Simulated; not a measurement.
Reaction (redistribution): `[OH][Zr]([OH])([OH])[F]` + `C#[C][Ge]([F])([F])[F]` → `C#[C][Zr]([OH])([OH])[F]` + `[OH][Ge]([F])([F])[F]`

Computed with an electronic-structure code on PBE0-D4/def2-TZVP structures; ΔE is electronic, products minus reactants. CCSD(T)/CBS adds triple-zeta CCSD(T) − MP2 to the extrapolated MP2 energy (def2 sets, frozen cores). Functionals use def2-TZVPP. Elements past krypton have def2 core potentials. For Ge, Zr outer-core shells are correlated without core-valence functions, which leaves a few kJ/mol of doubt a bond. Scalar relativity is left out up to krypton. One conformer a species, not always the lowest.

`[OH][Zr]([OH])([OH])[F]`:

Z-matrix (Å, degrees):
```
Zr
O 1 1.920
O 1 1.920 2 110.4
O 1 1.920 2 110.4 3 122.3
F 1 1.921 2 108.6 3 -118.9
H 2 0.952 1 167.1 3 -15.9
H 3 0.952 1 167.4 2 106.7
H 4 0.952 1 167.4 2 -16.4
```

`C#[C][Ge]([F])([F])[F]`:

Cartesian coordinates in Å:
```
C -0.379 1.063 1.704
C -0.156 0.438 0.702
Ge 0.189 -0.530 -0.848
F 1.843 -0.891 -1.024
F -0.278 0.317 -2.250
F -0.642 -2.016 -0.875
H -0.577 1.619 2.593
```

`C#[C][Zr]([OH])([OH])[F]`:

```xyz
9

C    -1.794   -1.981   -0.573
C    -0.915   -1.163   -0.383
Zr    0.706    0.293   -0.064
O     0.152    1.958   -0.807
O     1.027    0.410    1.811
F     2.285   -0.313   -0.950
H    -2.564   -2.700   -0.740
H    -0.075    2.859   -1.016
H     1.179    0.637    2.723
```

`[OH][Ge]([F])([F])[F]`:

```xyz
6

O     0.875    0.732    0.813
Ge   -0.248   -0.022   -0.264
F    -0.960    1.189   -1.211
F     0.493   -1.153   -1.300
F    -1.480   -0.864    0.558
H     1.320    0.118    1.404
```

CCSD(T)/CBS gives +17.8 kcal/mol.

Problem. Another level gave +17.2 kcal/mol. Which?
A. PBE-D4/def2-TZVPP
B. HF/def2-TZVPP
C. CAM-B3LYP/def2-TZVPP
D. RPA@PBE/def2-TZVPP

Solution. A. PBE-D4 17.2, CAM-B3LYP 18.9, HF/def2-TZVPP 16.2, RPA@PBE/def2-TZVPP 15.1 kcal/mol.

Largest T1 diagnostic among the species: 0.017.

Leaving LDA and LC-ωPBE aside and taking each functional with its dispersion term where it has one, the values, not all of them listed here, spread over 3.1 kcal/mol, from B97M-V to CAM-B3LYP-D4. LDA lies +1.7 kcal/mol from PBE without D4.

CCSD(T)/CBS has its own doubt, a few kJ/mol and more with outer-core shells, so smaller differences from it don't rank the levels.

Wall times of runs on species here (6 to 9 atoms): PBE-D4/def2-TZVPP single point (4 runs), 1.5 to 3.2 s each; PBE0-D4/def2-TZVPP single point (4 runs), 1.8 to 3.9 s each; CAM-B3LYP-D4/def2-TZVPP single point (4 runs), 2.1 to 4.2 s each; B97M-V/def2-TZVPP single point (4 runs), 4.7 to 13 s each; PBE0-D4/def2-TZVP relaxation (4 runs), 19 to 41 s each; CCSD(T)/def2-TZVPP single point (4 runs), 81 s to 6.7 min each. They ran on 4 threads of Arm Neoverse V1 or Arm Neoverse V2. The hosts were shared, so the times are rough. The program was a development build.
